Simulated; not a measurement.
Results of a calculation; reference values are marked as such.
Species: N3+. Configuration: [He] 2s2.

Code: a radial shooting solver on a logarithmic mesh with Libxc functionals. Model: non-relativistic Kohn-Sham, exchange-only B88, spin-polarised, spherical densities, point nucleus.

Energy parts (eV):
total: -1389.758
kinetic: 1389.758
electron-nucleus: -3033.204
Hartree: 392.977
exchange: -139.288

Orbitals (lengths in bohr, moments of r in powers of bohr; r(90%) holds 90 % of the orbital's charge):
orbital  occ.  eigenvalue (eV)  r(90%)
1s          2        -450.0664   0.410
2s          2         -67.1300    1.71

The highest occupied level is 2s at -67.130 eV. Summed over all electrons, <r^2> = 3.026 bohr^2, which gives a Langevin (diamagnetic) susceptibility term of -2.4 x 10^-6 cm^3/mol. For comparison, the ionisation energy in NIST's Atomic Spectra Database is 77.474 eV (measured). In exact Kohn-Sham theory the highest level is minus the ionisation energy, but local and semilocal functionals leave it too shallow, through self-interaction and a potential that decays too fast; potentials with the right tail come closer. Virial ratio -V/T = 2.00000. The density falls to 0.001 e/bohr^3 at r = 2.42 bohr.

The calculation behind this took 0.07 s of wall time on one thread of Arm Neoverse N1. The host was shared with other jobs, which can slow a run.
